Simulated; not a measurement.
Consider the formal exchange of groups at a Ge–Te bond: `[GaH2][GeH2][TeH]` + acetylene → `C#[C][GeH2][GaH2]` + H₂Te.

Calculated with an electronic-structure code (gas phase, PBE0-D4/def2-TZVP geometries, no zero-point term in ΔE). CBS: MP2 limit from def2 TZ/QZ plus the TZ coupled-cluster correction, frozen cores. This one scheme is used for every species. def2 core potentials past Kr. For Ga, Ge, Te outer-core shells are correlated without core-valence functions, which leaves a few kJ/mol of doubt a bond. Scalar relativity is left out up to krypton.

```tsv
species	CCSD(T)/CBS(def2) energy (Eh)
`[GaH2][GeH2][TeH]`	-4270.78896
`C#C`	-77.22717
`C#[C][GeH2][GaH2]`	-4079.08460
H₂Te	-268.91024
```

Task: Work out ΔE.

Result: ΔE = (-4079.08460) + (-268.91024) − (-4270.78896) − (-77.22717) = 0.02129 Eh = +55.9 kJ/mol.

Largest T1 diagnostic among the species: 0.013.

Leaving LDA and LC-ωPBE aside and taking each functional with its dispersion term where it has one, the values, not all of them listed here, spread over 15.3 kJ/mol, from B97M-V to BHLYP-D4. The D4 term adds +3.2 kJ/mol with B3LYP and +1.6 kJ/mol with PBE0; it sums over pairs of atoms, weighted by their polarisabilities, and B3LYP, whose exchange is more repulsive, gets the larger term. At CCSD(T), def2-SVP lies −7.6 kJ/mol from the extrapolated value and def2-TZVPP −10.5 kJ/mol.

B3LYP here is the variant with VWN-RPA as its local correlation; programs differ in this.

Wall times of runs on species here (3 to 9 atoms): PBE0-D4/def2-TZVPP single point (4 runs), 0.25 to 3.7 s each; PBE0-D4/def2-TZVP vibrational analysis (4 runs), 1.5 s to 2.8 min each. They ran on 2 to 4 threads of Arm Neoverse V1 or Arm Neoverse V2 (where recorded). Some hosts were shared, and the program was a development build.
